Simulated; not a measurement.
Values are calculated unless marked as measured or tabulated.
Lr56+, configuration [Kr] 4d10 4f1.

Level of theory: non-relativistic Kohn-Sham, PBE, spin-polarised, spherical densities, point nucleus; open shells are filled with parallel spins first (spin-orbit coupling, left out, can overturn this in heavy ions); relativity is left out, which matters for an element this heavy (a radial shooting solver on a logarithmic mesh with Libxc functionals).

Energy parts (hartree):
part                       energy
total                 -31289.2963
kinetic                31286.4070
electron-nucleus      -68750.8489
Hartree                 6576.7858
exchange-correlation    -401.6401

Orbitals (lengths in bohr, moments of r in powers of bohr; <r^-3> diverges for s and p1/2):
orbital  occ.  eigenvalue (hartree)  <r^-3>      <r>
1s down     1             -4773.404       -  0.01467
1s up       1             -4773.404       -  0.01467
2s up       1             -934.0414       -  0.06113
2s down     1             -934.0336       -  0.06113
2p up       3             -910.1968   40040  0.05148
2p down     3             -910.1923   40040  0.05148
3s up       1             -319.4981       -   0.1492
3s down     1             -319.3817       -   0.1492
3p up       3             -307.9491    9516   0.1410
3p down     3             -307.8446    9521   0.1410
3d up       5             -286.5601    1744   0.1217
3d down     5             -286.4872    1745   0.1216
4s up       1             -148.6730       -   0.2935
4s down     1             -148.5889       -   0.2936
4p up       3             -143.2016    3099   0.2889
4p down     3             -143.1146    3095   0.2890
4d up       5             -133.2961   549.6   0.2762
4d down     5             -133.1985   548.8   0.2764
4f up       1             -120.6971   159.5   0.2485
4f down     0             -120.5687   159.4   0.2487

The highest occupied level is 4f up at -3284.3 eV. The electron density at the nucleus is 7.915e+05 e/bohr^3.

Timing: the run behind this took 0.15 s of wall time on one thread (processor not recorded).
